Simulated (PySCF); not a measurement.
C3H3, charge +1, singlet, at the geometry optimised at the base level (a state made from the parent by changing its charge).

Here is a job for PySCF.
```python
from pyscf import gto, scf
from pyscf.hessian import thermo

mol = gto.Mole()
mol.atom = '''
    C     1.30428417   -0.18722879    0.15079778
    C     0.10413761   -0.01494886    0.01204011
    C    -1.21447088    0.17433618   -0.14041381
    H     2.35024017   -0.33737481    0.27172836
    H    -1.59012998    1.01390676   -0.70048586
    H    -1.92381557   -0.50948311    0.29421306
'''
mol.basis = '6-31g'
mol.charge = 1
mol.verbose = 3
mol.nucprop = {4: {'mass': 2.0141018}}
mol.build()

mf = scf.RHF(mol)
mf.kernel()
hess = mf.Hessian().kernel()
freq = thermo.harmonic_analysis(mf.mol, hess)
thermo.dump_normal_mode(mf.mol, freq)
th = thermo.thermo(mf, freq['freq_au'], 298.15, 101325)
print('ZPE / Eh', th['ZPE'][0])
```

Problem. Predict the harmonic frequencies (imaginary ones negative) from HF/6-31G, frequencies in PySCF.

Solution. 322, 374, 655, 869, 1163, 1203, 1292, 1615, 2078, 2757, 3310, 3423 cm⁻¹

Problem. Give the HOMO energy at the level HF/6-31G, frequencies.

Solution. -18.17 eV

Problem. What HOMO-LUMO gap does HF/6-31G, frequencies give?

Solution. 11.43 eV
